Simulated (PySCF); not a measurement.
**Two-component Hartree-Fock for Po⁷⁰⁺ (polonium, charge +70)**

Start: [Ne] 3s2 3p2; 3p1/2 filled at m_j = -1/2, +1/2. Calculated with PySCF 2.14 in an even-tempered Gaussian basis (17 s from 25 bohr⁻², ratio 2.4; 14 p from 33 bohr⁻², ratio 2.4; 4 d from 110 bohr⁻², ratio 2.6; 4 f from 160 bohr⁻², ratio 2.6): generalised Hartree-Fock with the X2C-1e Hamiltonian and a Gaussian nucleus; one run each with spin-orbit coupling (SO) switched off, then screened by Boettger's factors.

```json
{"spinor shell": "1s1/2", "electrons": "2", "ε, spin-free (eV)": "-99929.3", "ε, screened SO (eV)": "-99862.3", "weight of nominal j (screened SO)": "1.000", "rms radius, screened SO (bohr)": "0.0175"}
{"spinor shell": "2s1/2", "electrons": "2", "ε, spin-free (eV)": "-23042.2", "ε, screened SO (eV)": "-23014.4", "weight of nominal j (screened SO)": "1.000", "rms radius, screened SO (bohr)": "0.0697"}
{"spinor shell": "2p1/2", "electrons": "2", "ε, spin-free (eV)": "-20580.4", "ε, screened SO (eV)": "-22406.0", "weight of nominal j (screened SO)": "1.000", "rms radius, screened SO (bohr)": "0.0586"}
{"spinor shell": "2p3/2", "electrons": "4", "ε, spin-free (eV)": "-20580.4", "ε, screened SO (eV)": "-19866.7", "weight of nominal j (screened SO)": "1.000", "rms radius, screened SO (bohr)": "0.0669"}
{"spinor shell": "3s1/2", "electrons": "2", "ε, spin-free (eV)": "-9281.6", "ε, screened SO (eV)": "-9270.9", "weight of nominal j (screened SO)": "1.000", "rms radius, screened SO (bohr)": "0.168"}
{"spinor shell": "3p1/2", "electrons": "2", "ε, spin-free (eV)": "-8598.9", "ε, screened SO (eV)": "-9064.3", "weight of nominal j (screened SO)": "1.000", "rms radius, screened SO (bohr)": "0.158"}
```

```tsv
quantity	spin-free	screened SO
E (hartree)	-16026.25381	-16096.36264
M_J	0	0
⟨J²⟩	2.000	0.000
⟨L²⟩	2.000	1.365
⟨S²⟩	2.000	1.365
```

Breit and QED terms are absent; they matter most for the inner s and p1/2 levels.

Densities and radii are taken from the X2C orbitals without a picture-change correction, which distorts them close to the nucleus.

Without spin-orbit coupling the j labels of p, d and f shells carry no meaning; the spin-free column gives the mean over the occupied spinors of each nl shell.

Run times: of two timed runs behind this, the shorter needed 6.5 s of wall time and the longer 10 s, on one thread of Intel Xeon Platinum 8375C. The hosts were shared with other jobs. Work shared with other runs, such as the integrals, isn't counted.
